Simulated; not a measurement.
A set of 12 reactions (redistribution), with CCSD(T)/CBS values in kJ/mol:

```tsv
reaction	ΔE
`Cl[SiH2][O][GeH3]` + `C/C=[CH]/[AlH2]` → `C[SiH2][O][GeH3]` + `[AlH2]/[CH]=C/Cl`	124.0
`Cl[SiH2][O][GeH3]` + `O[SiH](O)S[SiH](O)Cl` → `O[SiH](O)S[SiH2]Cl` + `O[SiH](Cl)[O][GeH3]`	-8.4
`[CH3][AlH][SiH](F)[SiH3]` + `C[SiH](O)F` → `C[SiH](F)[SiH3]` + `[CH3][AlH][SiH](O)F`	22.3
`C[N](C)[Zn][NH2]` + `O[CH2][Ga]([OH])[F]` → `[NH2][Zn][CH2]O` + `C[N](C)[Ga]([OH])[F]`	-25.0
`C=[CH][Zn][SiH3]` + `C=CB(C)BCl` → `CB([SiH3])BCl` + `C=[CH][Zn][CH]=C`	67.0
2 `C#[C][Ge]([CH3])([F])[F]` → `C#[C][Ge]([F])([F])[C]#C` + `[CH3][Ge]([CH3])([F])[F]`	8.3
`O[SiH2]C[SiH2]Cl` + `B[SiH](F)BO` → `O[SiH2]C[SiH](O)Cl` + `B[SiH](B)F`	11.4
`C[N](C)[Zn][NH2]` + `CC(C)[Si]O` → `C[CH](C)[Zn][NH2]` + `CN(C)[Si]O`	-89.7
`[NH]=[Nb]([OH])([Cl])[Cl]` + `B/C=N\BF` → `[NH]=[Nb]([F])([Cl])[Cl]` + `B/C=N\BO`	-5.8
`C=[CH][Zn][SiH3]` + `N=C[SiH2][GaH2]` → `[SiH3][Zn][GaH2]` + `C=C[SiH2]C=N`	21.8
`C=[CH][Zn][SiH3]` + `[CH3][Ga]([Cl])[Cl]` → `C=[CH][Zn][CH3]` + `[SiH3][Ga]([Cl])[Cl]`	13.9
`C[N](C)[Zn][NH2]` + `C[CH2][InH][OH]` → `C[CH2][Zn][NH2]` + `C[N](C)[InH][OH]`	-9.5
```

Program: an electronic-structure code. Geometries: PBE0-D4/def2-TZVP. ΔE: electronic, gas phase. CCSD(T)/CBS adds triple-zeta CCSD(T) − MP2 to the extrapolated MP2 energy (def2 sets, frozen cores). Double bonds are as drawn, so ΔE can hold a change between cis and trans. DFT in def2-TZVPP. def2 core potentials past Kr. For Ga, Ge, In, Nb outer-core shells are correlated without core-valence functions, which leaves a few kJ/mol of doubt a bond. Scalar relativity is left out up to krypton. One conformer a species, not always the lowest. Close contacts that the SMILES don't draw, and that count in the energies: N···B 1.97 Å in `B/C=N\BF`; N···B 1.92 Å in `B/C=N\BO`; Ga···N 2.14 Å in `N=C[SiH2][GaH2]`.

Task: Give the mean, mean absolute and largest difference (level minus CCSD(T)/CBS, kJ/mol) for: PBE-D4, PBE0-D4, ωB97X-V, ωB97M-V, B2PLYP, PBE, PBE0, HF/def2-TZVPP, SCS-MP2/def2-TZVPP, HF/def2-QZVPP, MP2/def2-QZVPP, HF/CBS(def2), MP2/CBS(def2), CCSD/CBS(def2). (An estimate is asked.)

Result: The calculation gave: 
```csv
level,mean,mean absolute,largest
PBE-D4,0.3,5.2,14.6
PBE0-D4,0.7,2.7,8.1
ωB97X-V,0.1,1.8,-5.3
ωB97M-V,-0.1,2.0,-5.2
B2PLYP,-0.3,2.5,5.8
PBE,0.3,5.7,18.9
PBE0,0.8,3.7,11.9
HF/def2-TZVPP,0.2,8.2,-33.2
SCS-MP2/def2-TZVPP,-0.4,1.8,3.9
HF/def2-QZVPP,0.1,8.3,-34.3
MP2/def2-QZVPP,-0.2,2.0,7.5
HF/CBS(def2),0.0,8.3,-34.5
MP2/CBS(def2),-0.4,1.7,4.4
CCSD/CBS(def2),-0.1,1.7,-6.6
```

The largest T1 diagnostic in the set is 0.020, for `[NH]=[Nb]([OH])([Cl])[Cl]` (customary mark 0.02).

CCSD(T)/CBS is a level of theory with its own doubt, and the functionals carry their triple-zeta basis error, so these figures describe this set and don't rank the functionals.

Wall-clock times of runs on species here (6 to 14 atoms): PBE-D4/def2-TZVPP single point (42 runs), 1.4 to 15 s each on 2 to 4 threads, plus one NVIDIA H100 GPU for 4 of the runs; wB97X-V/def2-TZVPP single point (42 runs), 1.9 to 43 s each on 2 to 4 threads, plus one NVIDIA H100 GPU for 4 of the runs; wB97M-V/def2-TZVPP single point (42 runs), 4.5 to 60 s each on 2 to 4 threads, plus one NVIDIA H100 GPU for 4 of the runs; CCSD(T)/def2-QZVPP single point, 13 s on one NVIDIA H100 GPU, with 2 threads; PBE0-D4/def2-TZVP relaxation (42 runs), 11 s to 5.7 min each on 2 to 4 threads, plus one NVIDIA H100 GPU for 6 of the runs; PBE0-D4/def2-TZVP vibrational analysis (33 runs), 37 s to 7.6 min each on 2 to 4 threads, plus one NVIDIA H100 GPU for 3 of the runs. They ran on various AMD EPYC, Arm Neoverse and Intel Xeon processors (where recorded). Some hosts and some GPUs were shared, and the program was a development build.
